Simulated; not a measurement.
The francium ion Fr2+ inside a hard spherical wall (all orbitals vanish at R), configuration held at [Hg] 6p5 and not refilled when levels cross. All-electron calculation, scalar-relativistic Kohn-Sham, r2SCAN, spin-unpolarised, spherical densities, finite nucleus; meta-GGA in the generalised Kohn-Sham scheme; Fermi nuclear charge, rms radius 5.6951 fm. Program: a radial shooting solver on a logarithmic mesh with Libxc functionals. Eigenvalues in eV, with the zero of energy where the potential of the charges vanishes at infinity; a dash marks a level that is unbound or too diffuse for the functional's potential to be trusted. A positive occupied level is held by the wall or, in an anion where self-interaction has pushed it up, behind a barrier. The pressure on the wall is -dE/dV.

| R (bohr) | E (hartree) | kinetic (hartree) | e(5p) | e(5d) | e(6s) | e(6p) | e(7s, empty) | e(6d, empty) | pressure (GPa) |
|---|---|---|---|---|---|---|---|---|---|
| free | -24250.3454 | 27897.258 | -162.85 | -74.979 | -44.586 | -27.182 | -10.825 | -10.257 | 0 |
| 15 | -24250.3454 | 27897.258 | -162.85 | -74.979 | -44.586 | -27.182 | -10.825 | -10.257 | < 0.0001 |
| 7 | -24250.3452 | 27897.262 | -162.84 | -74.969 | -44.578 | -27.174 | -10.253 | -10.073 | 0.0245 |
| 5 | -24250.3229 | 27897.489 | -162.32 | -74.468 | -44.182 | -26.729 | -5.705 | -8.252 | 4.69 |
| 3.5 | -24249.7664 | 27901.105 | -156.99 | -69.421 | -39.929 | -21.029 | 20.040 | 3.636 | 237 |
| 3 | -24248.6529 | 27906.910 | -151.01 | -63.869 | -34.166 | -12.865 | 48.633 | 17.714 | 962 |
| 2.5 | -24245.1795 | 27922.840 | -139.11 | -52.786 | -19.396 | 7.648 | 109.54 | 49.253 | 4500 |
| 2 | -24232.8189 | 27973.390 | -113.05 | -26.792 | 25.493 | 66.475 | 254.79 | 128.36 | 26700 |
| 1.5 | -24178.7173 | 28163.611 | -44.074 | 52.175 | 193.05 | 266.80 | 667.02 | 362.51 | 228000 |

Timing: 9 timed runs behind this took 0.16 to 0.18 s of wall time each (median 0.18 s), on one thread (processor not recorded).
